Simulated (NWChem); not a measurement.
```
        SMILES  formula  geometry optimised at
-  -----------  -------  ---------------------
A    Fc1ccccc1    C6H5F          PBE0/def2-SVP
B  CC(=O)C1CC1    C5H8O          PBE0/def2-SVP
C     C1COCOC1   C4H8O2          PBE0/def2-SVP
D   FC1=CCC=C1    C5H5F          PBE0/def2-SVP
```

Question: Rank by dipole moment, lowest first, as NWChem gives it at B3LYP/3-21G. Flexible species stand in one conformer each, which need not be the lowest.

Answer: A (1.27 D), D (1.74 D), C (2.05 D), B (2.54 D)
